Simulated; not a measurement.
`FC[SiH]([SiH3])S` + `[CH3][MgH]` → `C[SiH]([SiH3])CF` + `[MgH][SH]`  (redistribution)

Calculated with an electronic-structure code (gas phase, PBE0-D4/def2-TZVP geometries, no zero-point term in ΔE). CCSD(T)/CBS adds triple-zeta CCSD(T) − MP2 to the extrapolated MP2 energy (def2 sets, frozen cores). Functionals use def2-TZVPP. B3LYP here is the variant with VWN-RPA as its local correlation; programs differ in this. For Mg outer-core shells are correlated without core-valence functions, which leaves a few kJ/mol of doubt a bond. One conformer a species, not always the lowest.

`FC[SiH]([SiH3])S`:

Cartesian coordinates in Å:
```
F -0.148 1.245 2.208
C -0.948 0.307 1.563
Si 0.095 -0.630 0.282
Si 1.050 0.838 -1.268
S -1.326 -1.920 -0.685
H -1.780 0.833 1.084
H -1.361 -0.369 2.318
H 1.140 -1.417 0.992
H 1.608 0.044 -2.397
H -0.002 1.747 -1.795
H 2.143 1.642 -0.660
H -0.472 -2.321 -1.641
```

`[CH3][MgH]`:

Cartesian coordinates in Å:
```
C 0.364 0.422 -0.538
Mg -0.614 -0.713 0.909
H 0.257 -0.011 -1.538
H 1.437 0.502 -0.338
H -0.028 1.444 -0.590
H -1.416 -1.644 2.096
```

`C[SiH]([SiH3])CF`:

```xyz
14

C    -0.052   -0.678   -1.752
Si    0.393   -0.426    0.050
Si   -1.513   -0.280    1.402
C     1.425    1.158    0.248
F     0.668    2.270   -0.120
H     0.847   -0.787   -2.363
H    -0.616    0.181   -2.124
H    -0.666   -1.571   -1.886
H     1.258   -1.542    0.538
H    -2.427    0.790    0.918
H    -2.257   -1.571    1.384
H    -1.133    0.020    2.810
H     2.318    1.136   -0.387
H     1.756    1.300    1.282
```

`[MgH][SH]`:

```xyz
4

Mg   -0.278    0.324   -0.691
S     0.716   -1.275    0.623
H    -1.008    1.493   -1.675
H     0.570   -0.543    1.742
```

| level | ΔE (kJ/mol) | difference from CCSD(T)/CBS |
| --- | --- | --- |
| PBE-D4 | -85.9 | 4.4 |
| r2SCAN-D4 | -94.1 | -3.8 |
| PBE0-D4 | -91.3 | -1.0 |
| B3LYP-D4 | -90.4 | -0.1 |
| ωB97X-V | -94.4 | -4.1 |
| ωB97M-V | -92.2 | -1.9 |
| B2PLYP | -92.9 | -2.6 |
| PBE | -87.3 | 3.0 |
| r2SCAN | -94.3 | -4.0 |
| PBE0 | -92.6 | -2.3 |
| B3LYP | -93.0 | -2.7 |
| HF/def2-TZVPP | -106.8 | -16.5 |
| MP2/def2-TZVPP | -91.1 | -0.8 |
| SCS-MP2/def2-TZVPP | -92.3 | -2.0 |
| CCSD/def2-TZVPP | -94.9 | -4.6 |
| CCSD(T)/def2-TZVPP | -92.4 | -2.1 |
| HF/def2-QZVPP | -107.4 | -17.1 |
| MP2/def2-QZVPP | -90.1 | 0.2 |
| SCS-MP2/def2-QZVPP | -91.6 | -1.3 |
| HF/CBS(def2) | -107.5 | -17.2 |
| MP2/CBS(def2) | -89.0 | 1.3 |
| CCSD/CBS(def2) | -92.8 | -2.5 |
| CCSD(T)/CBS | -90.3 | 0 |

Largest T1 diagnostic among the species: 0.012.

From PBE to PBE0 (25 % exact exchange), in def2-TZVPP and without D4, ΔE moves by −5.3 kJ/mol. In def2-TZVPP, CCSD(T) changes the Hartree–Fock value by +14.4 kJ/mol (the triples alone add +2.5 kJ/mol) and MP2 changes it by +15.8 kJ/mol.

CCSD(T)/CBS has its own doubt, a few kJ/mol and more with outer-core shells, so smaller differences from it don't rank the levels.

Wall-clock times of runs on species here (4 to 14 atoms): PBE-D4/def2-TZVPP single point (4 runs), 0.55 to 3.1 s each on 2 to 4 threads; r2SCAN-D4/def2-TZVPP single point (4 runs), 1.1 to 6.5 s each on 2 to 4 threads; B97M-V/def2-TZVPP single point (3 runs), 1.9 to 13 s each on 2 to 4 threads; PBE0-D4/def2-TZVP relaxation (4 runs), 2.3 to 75 s each on 2 to 4 threads; MP2/def2-QZVPP single point (2 runs), 12 to 29 s each on 4 threads; CCSD(T)/def2-TZVPP single point (4 runs), 2.3 s to 4.2 min each on 2 to 4 threads. They ran on various AMD EPYC and Arm Neoverse processors (where recorded). Some hosts were shared with other jobs. The program was a development build.
